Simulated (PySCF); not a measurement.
Cards and structures have been mixed up. Pair them.

Structures:
1. `C[C@@H]1CCCCC1=O`
2. `NBB(F)F`
3. `FC1=C[Se]CC1`
4. `[H]B([H])([H])<-O`
5. `[SiH3]Sc1ccncc1`
6. `FC(F)C(F)(F)F`

Card P (geometry PBE0-D3(BJ)/def2-SVP):
- Rotational constants A, B, C: 2.894, 2.005, 1.298 GHz
- Static isotropic polarisability (wB97X-D/def2-SVPD): 82.7 au
- Lowest singlet excitation (TDDFT wB97X-D/def2-SVPD): 4.37 eV (284 nm, f = 0.000)
- Strongest line among the 6 lowest singlet transitions (TDDFT wB97X-D/def2-SVPD): S3 at 7.76 eV (160 nm, f = 0.032)
- Point group: C1
- HOMO energy (wB97X-D/def2-SVPD): -8.91 eV
- Dipole moment (wB97X-D/def2-SVPD): 3.27 D

Card Q (geometry PBE0-D3(BJ)/def2-TZVP):
- Rotational constants A, B, C: 3.705, 2.420, 2.007 GHz
- Static isotropic polarisability (CAM-B3LYP/aug-cc-pVTZ): 31.4 au
- Lowest triplet excitation (Tamm–Dancoff) (TDA CAM-B3LYP/aug-cc-pVTZ): 9.28 eV
- Strongest line among the 10 lowest singlet transitions (TDDFT CAM-B3LYP/aug-cc-pVTZ): S7 at 11.54 eV (107 nm, f = 0.076)
- HOMO energy (CAM-B3LYP/aug-cc-pVTZ): -12.16 eV
- Lowest singlet excitation (TDDFT CAM-B3LYP/aug-cc-pVTZ): 9.57 eV (130 nm, f = 0.030)

Card R (geometry PBE0-D3(BJ)/def2-SVP):
* Rotational constants A, B, C: 85.828, 18.322, 17.811 GHz
* Static isotropic polarisability (wB97X-D/def2-SVPD): 28.0 au
* Core binding energies (ΔSCF SCAN, pcX-2 on the ionised atom, pcseg-1 elsewhere, spin-free X2C): B1s 195.0, O1s 542.2 eV
* HOMO energy (wB97X-D/def2-SVPD): -10.06 eV
* Lowest triplet excitation (Tamm–Dancoff) (TDA wB97X-D/def2-SVPD): 6.47 eV

Card S (geometry PBE0-D3(BJ)/def2-SVP):
- Rotational constants A, B, C: 8.762, 3.048, 2.491 GHz
- Static isotropic polarisability (wB97X-D/def2-SVPD): 37.5 au
- Lowest triplet excitation (Tamm–Dancoff) (TDA wB97X-D/def2-SVPD): 5.91 eV
- Largest of the computed one-bond spin–spin couplings (means over like bonds) (B3LYP/pcJ-1): 19F–11B -192.2 (×2), 11B–1H +126.4, 11B–11B +115.7, 15N–1H -86.5 (×2), 15N–11B -28.2 Hz
- Lowest singlet excitation (TDDFT wB97X-D/def2-SVPD): 6.61 eV (188 nm, f = 0.001)

Card T (geometry PBE0-D3(BJ)/def2-SVP):
* Rotational constants A, B, C: 5.472, 1.564, 1.247 GHz
* Static isotropic polarisability (wB97X-D/def2-SVPD): 72.0 au
* Lowest singlet excitation (TDDFT wB97X-D/def2-SVPD): 4.02 eV (308 nm, f = 0.001)
* Point group: C1
* Strongest line among the 6 lowest singlet transitions (TDDFT wB97X-D/def2-SVPD): S2 at 5.26 eV (236 nm, f = 0.073)
* Dipole moment (wB97X-D/def2-SVPD): 1.54 D
* HOMO energy (wB97X-D/def2-SVPD): -7.62 eV

Card U (geometry PBE0-D3(BJ)/def2-SVP):
- Rotational constants A, B, C: 3.649, 0.867, 0.706 GHz
- Static isotropic polarisability (wB97X-D/def2-SVPD): 112.9 au
- Isotropic shieldings of nuclei other than C and H, by class (GIAO PBE0/pcSseg-1): -82 (1 N), 410 (1 Si), 586 (1 S) ppm
- HOMO energy (wB97X-D/def2-SVPD): -8.82 eV
- Lowest triplet excitation (Tamm–Dancoff) (TDA wB97X-D/def2-SVPD): 4.11 eV
- 13C chemical shifts (computed TMS as zero) by class (GIAO PBE0/pcSseg-1): 155.3 (2 C), 152.6 (1 C), 127.5 (2 C) ppm
- Lowest singlet excitation (TDDFT wB97X-D/def2-SVPD): 5.10 eV (243 nm, f = 0.004)

Each SMILES stands for a single optimised conformer of the isolated species, non-relativistic unless stated; the electronic structure was computed with PySCF and density fitting. NMR classes are plain means over equivalent atoms (diastereotopic ones count apart unless rotation or inversion swaps them), as if these changed places fast.

Which card belongs to which structure?

P = 1, Q = 6, R = 4, S = 2, T = 3, U = 5. What ties each card to its structure:
- 1 (card P), C7H12O, monoisotopic mass 112.1 u, 8 heavy atoms: an asymmetric top with C = 1.298 GHz; polarisability 82.7 au for 62 electrons; dipole 3.27 D.
- 2 (card S), B2F2H3N, monoisotopic mass 77.0 u, 5 heavy atoms: an asymmetric top with C = 2.491 GHz; polarisability 37.5 au for 38 electrons.
- 3 (card T), C4H5FSe, monoisotopic mass 152.0 u, 6 heavy atoms: an asymmetric top with C = 1.247 GHz; polarisability 72.0 au for 72 electrons; dipole 1.54 D.
- 4 (card R), BH5O, monoisotopic mass 32.0 u, 2 heavy atoms: core lines of B and O; an asymmetric top with C = 17.811 GHz, the highest such constant on the cards; polarisability 28.0 au for 18 electrons.
- 5 (card U), C5H7NSSi, monoisotopic mass 141.0 u, 8 heavy atoms: 5 C in 3 classes; the least shielded carbon (155.3 ppm) is an aromatic CH next to a ring nitrogen; an asymmetric top with C = 0.706 GHz, the lowest such constant on the cards; polarisability 112.9 au for 74 electrons.
- 6 (card Q), C2HF5, monoisotopic mass 120.0 u, 7 heavy atoms: an asymmetric top with C = 2.007 GHz; polarisability 31.4 au for 58 electrons.

Run times: 15 timed runs behind this (inputs of 7 to 20 atoms) took 3.4 s to 4.3 min of wall time each (median 29 s), on one thread of AMD EPYC 9R45 or Intel Xeon Platinum 8488C (where recorded). Of these: B3LYP/pcJ-1 indirect spin-spin coupling (8 atoms), 11 s; PBE0/pcSseg-1 NMR shielding (15 atoms), 27 s; TDDFT wB97X-D/def2-SVPD (5 runs, 7 to 20 atoms), 3.4 s to 4.3 min each; PBE0-D3(BJ)/def2-SVP geometry optimisation (5 runs, 7 to 20 atoms), 4.8 to 70 s each; TDDFT CAM-B3LYP/aug-cc-pVTZ (8 atoms), 43 s; PBE0-D3(BJ)/def2-TZVP geometry optimisation (8 atoms), 81 s. This isn't a like-for-like benchmark. Some hosts were shared with other jobs, which can slow a run.
